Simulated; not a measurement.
`BB` + `CC(C)N` → `BNC(C)C` + BH₃ at 600 K and 1 bar (cleavage of the B–B bond).

Calculated with an electronic-structure code (gas phase, PBE0-D4/def2-TZVP geometries, no zero-point term in ΔE). CCSD(T)/CBS adds triple-zeta CCSD(T) − MP2 to the extrapolated MP2 energy (def2 sets, frozen cores). This one scheme is used for every species. Each species was taken in one conformer, which may not be the lowest.

```csv
species,CCSD(T)/CBS energy (Eh),H − E (kJ/mol),S (J/(mol·K))
`BB`,-51.92346,135.3,281.4
`CC(C)N`,-174.28253,372.6,384.6
`BNC(C)C`,-199.71335,415.8,431.7
BH₃,-26.55200,91.5,217.3
```

H − E and S are ideal-gas, rigid-rotor, harmonic terms from PBE0-D4/def2-TZVP, for one conformer and one mirror image of each species. 1 Eh = 2625.50 kJ/mol, R = 8.31446 J/(mol·K).

Problem. By hand: ΔE, ΔH, ΔS and ΔG.

Solution. ΔE = (-199.71335) + (-26.55200) − (-51.92346) − (-174.28253) = -0.05936 Eh = -155.8 kJ/mol. Δ(H − E) = 415.8 + 91.5 − 135.3 − 372.6 = -0.6, so ΔH = -156.4 kJ/mol. ΔS = 431.7 + 217.3 − 281.4 − 384.6 = -17.0 J/(mol·K). ΔG = -156.4 − 600 × (-17.0)/1000 = -146.2 kJ/mol.

Problem. By hand: the equilibrium constant, and the temperature at which ΔG would vanish if ΔH and ΔS stayed fixed.

Solution. log₁₀ K = −ΔG/(RT ln 10) = 12.7. ΔG = 0 at ΔH/ΔS = 9200 K, far beyond where these terms or the molecules hold.

ΔH outweighs TΔS. A doubt of 5 kJ/mol in ΔE shifts log₁₀ K by 0.4 here. Other conformers and mirror images would add mixing entropy, several J/(mol·K) or more a flexible species. These are equilibria of isolated gas molecules and say nothing of rates. Largest T1 diagnostic: 0.012 (customary marks: 0.02 for closed shells, 0.045 for open ones).

Wall-clock times of runs on species here (4 to 15 atoms): PBE0-D4/def2-TZVP relaxation (4 runs), 2 to 14 s each; PBE0-D4/def2-TZVP vibrational analysis (4 runs), 3.5 s to 2.9 min each. They ran on 2 to 4 threads of Arm Neoverse V1 or Arm Neoverse V2 (where recorded). Some hosts were shared, so the times are rough. The program was a development build.
